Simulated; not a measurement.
Reactions of `FB[SiH3]`.

Gas-phase electronic energies from the program, PBE0-D4/def2-TZVP geometries. CBS: MP2 limit from def2 TZ/QZ plus the TZ coupled-cluster correction, frozen cores. This one scheme is used for every species. DFT in def2-TZVPP. For As outer-core shells are correlated without core-valence functions, which leaves a few kJ/mol of doubt a bond. Scalar relativity is left out up to krypton. One conformer a species, not always the lowest.

```tsv
reaction	PBE0-D4 (eV)	B2PLYP (eV)	ωB97X-V (eV)	ωB97M-V (eV)	CCSD(T)/CBS(def2) (eV)
`FB[SiH3]` + `BOCF` → `BOC(F)B[SiH3]` + H–F	1.57	1.69	1.62	1.61	1.53
`FB[SiH3]` + `CCSC` → `CSB(F)[SiH3]` + ethane	-1.44	-1.39	-1.36	-1.39	-1.37
`FB[SiH3]` + `O[CH2][Al]([OH])[Cl]` → `OCB[SiH3]` + `[OH][Al]([F])[Cl]`	-0.60	-0.63	-0.61	-0.60	-0.68
`FB[SiH3]` + `NCOCO` → `NC[SiH2]BF` + `OCO`	-0.49	-0.45	-0.43	-0.48	-0.50
`FB[SiH3]` + `N[AsH2]` → `[SiH3]N[AsH2]` + `BF`	-0.73	-0.85	-0.81	-0.86	-0.86
`FB[SiH3]` + `N[SiH2][SiH](F)[SiH3]` → `FB[SiH2][SiH3]` + `N[SiH2][SiH2]F`	-0.09	-0.10	-0.10	-0.10	-0.10
`FB[SiH3]` + `C=C[SiH2]N` → `C=C[SiH2]N[SiH3]` + `BF`	-0.74	-0.87	-0.82	-0.87	-0.88
`FB[SiH3]` + `OC(F)(F)F` → `FBOC(F)(F)F` + SiH₄	-1.56	-1.69	-1.64	-1.69	-1.65
`FB[SiH3]` + `C=NCO[SiH3]` → `C=NB[SiH3]` + `FCO[SiH3]`	0.12	0.19	0.25	0.21	0.27
`FB[SiH3]` + `CC(=N)O` → `C/C(O)=N\[SiH3]` + `BF`	-0.65	-0.77	-0.71	-0.76	-0.74
```

Largest T1 diagnostic: 0.017, for `C=NB[SiH3]`.

Wall times of runs on species here (2 to 14 atoms): PBE0-D4/def2-TZVPP single point (29 runs), 0.15 to 6.5 s each on 2 to 4 threads; CCSD(T)/def2-TZVPP single point (29 runs), 0.25 s to 19 min each on 2 to 4 threads, plus one NVIDIA H100 GPU for one of the runs. They ran on various AMD EPYC, Arm Neoverse and Intel Xeon processors (where recorded). Some hosts and some GPUs were shared, and the program was a development build.
